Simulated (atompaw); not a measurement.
Scattering properties, PAW (atompaw) potential for Ra

| Item | Value |
| --- | --- |
| Element | Ra (Z = 88) |
| Generator | atompaw 4.2.0.5 |
| Type | PAW |
| Functional | PBE |
| Relativity | scalar-relativistic |
| Frozen core | [Xe] 4f14 5d10 |
| Valence charge | 10 |
| Reference configuration | 6s2 6p6 6d0 7s2 7p0 |
| Partial waves | 6s (bound): rc 1.85 bohr; 7s (bound): rc 3.00 bohr; 6p (bound): rc 3.00 bohr; 7p (bound, empty): rc 3.00 bohr; 6d (bound, empty): rc 3.00 bohr; 6d channel at 0.8 Ry: rc 3.00 bohr |
| Local potential | ultrasoft scheme with l = 3 at -0.5 Ry, radius 2.15 bohr |
| Core correction | smooth core density matched at 2.20 bohr |
| Augmentation charge | sinc compensation charge, radius 2.55 bohr; PAW radius 3.00 bohr; waves and projectors: custom rrkj gramschmidtortho |

The phase is arctan(r·u′/u) with u = r·R(r), unwrapped; energies in Ry, scanned from -5 to 5 Ry. A pole is an energy at which the radial function vanishes at the test radius. The pseudo phase is shifted by a multiple of π to meet the all-electron one at the reference energy, and phase errors are pseudo minus all-electron; the curves can meet again beyond the range given. Levels narrower than the energy grid can be missing from the lists of poles. Where the grid stepped over a known ghost or core level, its pole and its step of π were put in at the level’s energy.

```json
{"channel": "s", "radius (bohr)": "3.02", "reference energy (Ry)": "-0.24", "poles, all-electron": "-2.42, 3.40", "poles, pseudo": "-3.92, -2.42, 3.74", "unbroken range about the reference energy with phases within 0.05 rad": "above -3.8", "phase error 1 Ry above the reference energy (rad)": "+0.029"}
{"channel": "p", "radius (bohr)": "3.02", "reference energy (Ry)": "-0.07", "poles, all-electron": "-0.77", "poles, pseudo": "-0.77, -0.08", "unbroken range about the reference energy with phases within 0.05 rad": "-0.1 to 1.1", "phase error 1 Ry above the reference energy (rad)": "+0.027"}
{"channel": "d", "radius (bohr)": "3.02", "reference energy (Ry)": "-0.10", "poles, all-electron": "1.43", "poles, pseudo": "1.43, 4.27", "unbroken range about the reference energy with phases within 0.05 rad": "below 3.0", "phase error 1 Ry above the reference energy (rad)": "-0.000"}
```

Note: ghost states, extra bound levels that the all-electron valence spectrum of the same l lacks: s at -53.4 eV, p at -1.09 eV. A true bound ghost makes a file unfit for plane-wave use.

Phases in the d channel:

```tsv
E (Ry)	all-electron	pseudo
-5.00	1.426	1.416
-4.52	1.409	1.407
-4.04	1.398	1.397
-3.56	1.385	1.384
-3.08	1.368	1.367
-2.60	1.347	1.346
-2.12	1.317	1.316
-1.64	1.271	1.270
-1.16	1.191	1.190
-0.68	1.010	1.010
-0.20	0.337	0.337
0.28	-1.016	-1.016
0.76	-1.400	-1.400
1.24	-1.536	-1.536
1.72	-1.615	-1.615
2.20	-1.678	-1.683
2.68	-1.747	-1.765
3.16	-1.846	-1.945
3.64	-2.047	-3.602
4.12	-2.712	-4.642
4.60	-3.968	-4.831
```

Cost: the atompaw run behind this took 9.4 s (wall time) on one thread (processor not recorded).
